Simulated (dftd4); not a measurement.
CH₃, charge +1, singlet, geometry from GFN2-xTB (a state made from the parent by changing its charge); D4 for revpbe (dftd4).

dftd4 was given this input:
```
$ dftd4 mol.xyz --func revpbe --charge 1 --json dftd4.json --noedisp --grad

# file mol.xyz
4

C      0.00000000     0.00000000     0.00000000
H     -0.02919909     1.10223453    -0.00753304
H      0.96917603    -0.52580274     0.00772045
H     -0.93997694    -0.57643180    -0.00018741
```

It wrote (shortened):

```
                    ____  _____ _____     ____  _  _
      -------------|  _ \|  ___|_   _|---|  _ \| || |------------
     |             | | | | |_    | | ___ | | | | || |_           |
     |             | |_| |  _|   | ||___|| |_| |__   _|          |
     |             |____/|_|     |_|     |____/   |_|            |
     |             ===================================           |
     |            E. Caldeweyher, S. Ehlert & S. Grimme          |
     |          Mulliken Center for Theoretical Chemistry        |
     |                    University of Bonn                     |
      -----------------------------------------------------------

Rational (Becke-Johnson) damping: revpbe-D4-ATM
---------------------
  s6         1.0000
  s8         1.7468
  s9         1.0000
  a1         0.5363
  a2         3.0726
 alp        16.0000
--------------------

Dispersion energy:      -1.3648241441382E-03 Eh

Gradient norm:           3.7189923440010E-05 Eh/a0
--------------------------------------------------
     #    Z           dE/dx      dE/dy      dE/dz
--------------------------------------------------
     1    6 C    -1.734E-14 -2.452E-13 -1.913E-15
     2    1 H    -5.686E-07  2.146E-05 -1.467E-07
     3    1 H     1.887E-05 -1.024E-05  1.503E-07
     4    1 H    -1.830E-05 -1.122E-05 -3.649E-09
--------------------------------------------------

Virial:
--------------------------------------------------
      component           x          y          z
--------------------------------------------------
          x       6.711E-05  1.948E-09  2.899E-07
          y       1.948E-09  6.711E-05 -4.509E-07
          z       2.899E-07 -4.509E-07  4.283E-09
--------------------------------------------------

[Info] Dispersion results written to 'dftd4.txt'
[Info] JSON dump of results written to 'dftd4.json'
```
